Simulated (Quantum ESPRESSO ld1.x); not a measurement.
Values are calculated unless marked as measured or tabulated.
Pa, 91 electrons, occupied as [Rn] 5f2 6d0.5 7s2 7d0.5 (fractional occupations, a model configuration). Code: ld1.x of Quantum ESPRESSO 7.5. Model: Dirac Kohn-Sham, LDA (Slater exchange, Perdew-Wang correlation), spin-unpolarised, spherical densities, point nucleus; open shells are shared between the two j in proportion to 2j + 1.

Normalised radial functions P(r) = r R(r) (large component), r in bohr:

r           5f7/2    7d5/2
0.001362   0.0000   0.0000
0.001637   0.0000   0.0000
0.001952   0.0000   0.0000
0.002346   0.0000   0.0000
0.002798   0.0000   0.0000
0.003363   0.0000   0.0000
0.004043   0.0000   0.0000
0.004821   0.0000   0.0000
0.005794   0.0000   0.0001
0.006909   0.0000   0.0001
0.008305   0.0000   0.0002
0.009983   0.0001   0.0003
0.0119     0.0002   0.0005
0.01431    0.0003   0.0009
0.01706    0.0006   0.0013
0.02051    0.0012   0.0021
0.02465    0.0022   0.0032
0.0294     0.0040   0.0046
0.03534    0.0074   0.0066
0.04214    0.0130   0.0090
0.05065    0.0227   0.0120
0.06088    0.0385   0.0151
0.0726     0.0617   0.0176
0.08726    0.0973   0.0187
0.1041     0.1439   0.0173
0.1251     0.2054   0.0124
0.1503     0.2753   0.0036
0.1793     0.3394  -0.0074
0.2155     0.3863  -0.0187
0.259      0.3908  -0.0257
0.3089     0.3370  -0.0247
0.3713     0.2104  -0.0139
0.4427     0.0272   0.0038
0.5321    -0.2065   0.0242
0.6396    -0.4462   0.0387
0.7627    -0.6416   0.0406
0.9168    -0.7777   0.0273
1.093     -0.8288   0.0025
1.314     -0.8046  -0.0293
1.58      -0.7200  -0.0589
1.884     -0.6058  -0.0782
2.264     -0.4749  -0.0843
2.7       -0.3559  -0.0752
3.245     -0.2490  -0.0507
3.901     -0.1641  -0.0130
4.651     -0.1031   0.0321
5.591     -0.0581   0.0840
6.667     -0.0303   0.1334
8.014     -0.0136   0.1823
9.632     -0.0053   0.2281
11.49     -0.0019   0.2645
13.81     -0.0005   0.2820
16.46     -0.0001   0.2655
19.79     0.0000   0.2105
23.79     0.0000   0.1347
28.36     0.0000   0.0696
34.09     0.0000   0.0269
40.66     0.0000   0.0083
48.87      0.0000   0.0018

5f7/2: eigenvalue -4.458 eV, 1 radial node at r = 0.453 bohr, <r> = 1.62 bohr, 90 % of the charge inside 2.69 bohr. 7d5/2: eigenvalue -0.447 eV, 4 radial nodes at r = 0.160, 0.428, 1.11, 4.12 bohr, <r> = 15.2 bohr, 90 % of the charge inside 22.1 bohr.

The run behind this took 1.6 s on one thread (processor not recorded).
